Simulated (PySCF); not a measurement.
**Polarisability and C₆ of Ra⁺ (radium, charge +1)**

[Rn] 7s1, 2S determinant. All numbers are calculated (PySCF 2.14, the spin-free X2C one-electron Hamiltonian (Gaussian nucleus), in aug-cc-pVTZ-X2C). Coupled (time-dependent) response in atomic units; α is the mean over directions.

| method | mean α (bohr³) | C₆ (like pair) | S(−4) |
| --- | --- | --- | --- |
| PBE0 | 115.1 | 1327 | 8983 |

S(−4) is the Cauchy moment in α(ω) = α(0) + S(−4) ω² + …

α(iu) at PBE0:

```json
{"u (hartree)": "0", "α(iu) (bohr³)": "115.1"}
{"u (hartree)": "0.0500", "α(iu) (bohr³)": "96.67"}
{"u (hartree)": "0.100", "α(iu) (bohr³)": "67.28"}
{"u (hartree)": "0.200", "α(iu) (bohr³)": "35.16"}
{"u (hartree)": "0.300", "α(iu) (bohr³)": "23.20"}
{"u (hartree)": "0.500", "α(iu) (bohr³)": "14.11"}
{"u (hartree)": "0.750", "α(iu) (bohr³)": "9.314"}
{"u (hartree)": "1.00", "α(iu) (bohr³)": "6.672"}
{"u (hartree)": "1.50", "α(iu) (bohr³)": "3.923"}
{"u (hartree)": "2.00", "α(iu) (bohr³)": "2.603"}
{"u (hartree)": "3.00", "α(iu) (bohr³)": "1.411"}
{"u (hartree)": "5.00", "α(iu) (bohr³)": "0.6104"}
```

A single London oscillator, α(iu) = α/(1 + u²/ω²), gives C₆ = (3/4) ω α². Matching the computed C₆ needs ω = 4 × 1327 / (3 × 115.1²) = 0.134 hartree.

For an ion, C₆ is the dispersion term alone; charge-induced terms of lower order in 1/R come first.

Spin-orbit coupling, which splits the p, d and f shells strongly at this Z, is absent.
